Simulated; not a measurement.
Values are calculated unless marked as measured or tabulated.
Mg3+, configuration [He] 2s2 2p5.

Level of theory: non-relativistic Kohn-Sham, exchange-only B88, spin-polarised, spherical densities, point nucleus; open shells are filled with parallel spins first (a radial shooting solver on a logarithmic mesh with Libxc functionals).

Energy parts (eV):
total: -5331.298
kinetic: 5331.298
electron-nucleus: -12347.532
Hartree: 2086.585
exchange: -401.648

Orbitals (lengths in bohr, moments of r in powers of bohr; r(max) is where P^2 peaks; r(90%) holds 90 % of the orbital's charge):
| orbital | occ. | eigenvalue (eV) | r(90%) | r(max) | <r^2> |
|---|---|---|---|---|---|
| 1s up | 1 | -1315.082 | 0.234 | 0.08538 | 0.02309 |
| 1s down | 1 | -1313.730 | 0.234 | 0.08534 | 0.02304 |
| 2s up | 1 | -128.6298 | 1.06 | 0.5377 | 0.5388 |
| 2s down | 1 | -125.7968 | 1.07 | 0.5398 | 0.5467 |
| 2p up | 3 | -96.4254 | 1.07 | 0.4620 | 0.5139 |
| 2p down | 2 | -93.3687 | 1.09 | 0.4653 | 0.5274 |

The highest occupied level is 2p down at -93.369 eV. The density falls to 0.001 e/bohr^3 at r = 2.04 bohr.

Time and hardware: the calculation behind this took 0.08 s on one thread (processor not recorded).
